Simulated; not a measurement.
Cr4+, 20 electrons, occupied as [Ar] 3d1 4f1 (not the ground configuration).

Calculated with a radial shooting solver on a logarithmic mesh with Libxc functionals: scalar-relativistic Kohn-Sham, TASK exchange with Perdew-Wang LDA correlation, spin-polarised, spherical densities, finite nucleus; open shells are filled with parallel spins first; meta-GGA in the generalised Kohn-Sham scheme; Fermi nuclear charge, rms radius 3.6452 fm.

Energy parts (eV):
| part | energy |
|---|---|
| total | -28431.924 |
| kinetic | 28713.398 |
| electron-nucleus | -66358.934 |
| Hartree | 10465.705 |
| exchange-correlation | -1252.093 |

Orbitals (lengths in bohr, moments of r in powers of bohr; <r^-3> diverges for s and p1/2):
orbital  occ.  eigenvalue (eV)      <r>   <r^-3>     <r^2>       <r^4>
1s up       1        -5982.945  0.06368        -  0.005457  0.00007679
1s down     1        -5982.964  0.06368        -  0.005457  0.00007679
2s up       1        -758.1931   0.2931        -    0.1016     0.01815
2s down     1        -757.1633   0.2928        -    0.1013     0.01805
2p up       3        -649.6496   0.2599    362.0   0.08316     0.01419
2p down     3        -648.9082   0.2595    362.8   0.08288     0.01409
3s up       1        -151.1261   0.8630        -    0.8523       1.126
3s down     1        -148.8788   0.8654        -    0.8576       1.145
3p up       3        -120.0372   0.8933    49.85    0.9260       1.393
3p down     3        -117.8909   0.8963    49.24    0.9326       1.418
3d up       1         -70.9811   0.9438    5.084     1.071       2.205
4f up       1         -17.3768    3.697  0.04887     15.21       338.7

The highest occupied level is 4f up at -17.377 eV. Spin moment in Bohr magnetons: 2. Summed over all electrons, <r^2> = 24.27 bohr^2, which gives a Langevin (diamagnetic) susceptibility term of -19.2 x 10^-6 cm^3/mol. The electron density at the nucleus is 1.151e+04 e/bohr^3 (large components only). The spin density at the nucleus is -0.358 e/bohr^3 (1s 0.024, 2s -1.138, 3s 0.756). The density falls to 0.001 e/bohr^3 at r = 4.39 bohr.

Empty levels of this run are not shown, since the potential may be unsettled where no density lies.

Time and hardware: the run behind this took 0.18 s on one thread (processor not recorded).
